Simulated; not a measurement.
Cf12+, configuration [Hg] 5f4 6p2. Calculated with a radial shooting solver on a logarithmic mesh with Libxc functionals: scalar-relativistic Kohn-Sham, PBE, spin-unpolarised, spherical densities, point nucleus.

Radial electron density D(r) = 4 pi r^2 rho(r):

```
   r/bohr * D(r) (the largest magnitude, 196, reaches the edge; | marks zero)
 0.001208 |          *
 0.001598 |              *
 0.002131 |                   *
 0.002842 |                         *
 0.003761 |                               *
 0.005016 |                                    *
  0.00669 |                                       *
 0.008852 |                                       *
  0.01181 |                                    *
  0.01562 |                                  *
  0.02083 |                                      *
  0.02779 |                                               *
  0.03677 |                                                      *
  0.04904 |                                                  *
  0.06541 |                                           *
  0.08654 |                                                *
   0.1154 |                                                    *
   0.1527 |                                       *
   0.2037 |                                  *
   0.2717 |                                       *
   0.3595 |                          *
   0.4794 |              *
   0.6344 |            *
   0.8461 |       *
    1.128 |   *
    1.493 |*
    1.991 *
    2.656 *
    3.514 *
```

D(r) has 4 maxima, at r = 0.00748, 0.0386, 0.108, 0.263 bohr, and minima at 0.0156, 0.0681, 0.190 bohr, inside which lie 1.83, 10.75, 30.16 electrons.

Run time: the calculation behind this took 0.19 s on one thread (processor not recorded).
